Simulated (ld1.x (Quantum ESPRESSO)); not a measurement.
**Building the TM potential for cadmium (PBE, scalar-relativistic).**

```
Element                 : Cd (Z = 48)
Generator               : ld1.x (Quantum ESPRESSO) 7.5
Type                    : norm-conserving Troullier–Martins (Kleinman–Bylander form)
Functional              : PBE
Relativity              : scalar-relativistic
Frozen core             : [Ar] 3d10 4s2
Valence charge          : 18
Reference configuration : 4p6 4d10 5s0 5p0 (charge +2)
Partial waves           : 5s (bound, empty): rc 1.80 bohr; 4p (bound): rc 1.45 bohr; 4d (bound): rc 1.70 bohr
Local potential         : all-electron potential smoothed inside 1.15 bohr (lloc = -1)
Core correction         : none
```

All-electron outer shells of the reference configuration (PBE, scalar-relativistic, ld1.x):

| shell | level (eV) | outermost node (bohr) | outermost maximum (bohr) |
| --- | --- | --- | --- |
| 4s | -124.83 | 0.43 | 0.79 |
| 4p | -85.90 | 0.43 | 0.84 |
| 4d | -30.44 | 0.42 | 0.98 |
| 5s | -21.31 | 1.06 | 2.15 |
| 5p | -14.59 | 1.18 | 2.60 |

Q: Does the generator finish with these settings?

A: Yes, a potential is produced.

Q: Estimate the cutoffs (Ry, on a coarse ladder) from which the occupation-weighted sum of valence levels, in a spherical-Bessel basis at the reference potential, stays within 10 and 1 mRy of its value at 400 Ry.

A: 70 Ry and 110 Ry.

Q: Does the potential have ghost states?

A: Ghost state, extra bound levels that the all-electron valence spectrum of the same l lacks: s at -220.8 eV. A true bound ghost makes a file unfit for plane-wave use.

Q: Tests: 4p6 4d10 5s2 5p0; 4p6 4d10 5s1 5p0; 4p6 4d9 5s0 5p0; 4p6 4d8 5s0 5p0; 4p6 4d9 5s2 5p0; 4p6 4d10 5s0 5p2; 4p6 4d10 5s0 5p1. Which has the largest error in its energy relative to the reference configuration, and how large is it?

A: 4p6 4d10 5s0 5p2, with +156 meV (all-electron minus pseudo) on -16.73 eV.

Cost: the calculation behind this needed 1.4 s of wall time on one thread (processor not recorded).
